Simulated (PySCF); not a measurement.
Molecule: `InChI=1S/C3H7BrOSi/c4-6-5-3-1-2-3/h3H,1-2,6H2`.

Bonds (- single, = double, # triple, : aromatic): Br1-Si2 2.210 Å, Si2-O3 1.660 Å, O3-C4 1.393 Å, C4-C5 1.488 Å, C5-C6 1.507 Å, C6-C4 1.499 Å. Si2 carries H7, H8; C4 carries H9; C5 carries H10, H11; C6 carries H12, H13. H11, H12 are cis to O3 on the ring; H10, H13 are trans to O3 on the ring.

Geometry PBE0-D3(BJ)/def2-SVP throughout; GIAO in PySCF, gas phase, one conformer, non-relativistic; equivalent atoms averaged; basis pcSseg-1.

For orientation, B97-D gives these absolute shieldings σ: Br1 2577.0, Si2 353.3, O3 261.6, C4 129.1, C5/C6 170.1, H7/H8 25.86, H9 27.98, H11/H12 30.73, H10/H13 30.88 ppm.

A run gave: Br1 2757.3, Si2 408.2, O3 309.3, C4 151.7, C5/C6 185.8, H7/H8 26.83, H9 28.70, H11/H12 30.92, H10/H13 31.19 ppm (absolute shieldings σ).

Question: Which functional was used in that run?
A. KT3
B. B3LYP
C. BLYP
D. HF

Answer: D. Br1 tells them apart best: HF gives 2757.3, BLYP gives 2549.5, KT3 gives 2593.3, B3LYP gives 2599.6 ppm.

Run times: 5 timed runs behind this (inputs of 13 atoms) took 12 to 40 s of wall time each (median 30 s), on one thread of Arm Neoverse N1 or Arm Neoverse V1. The hosts were shared, so the times are rough.
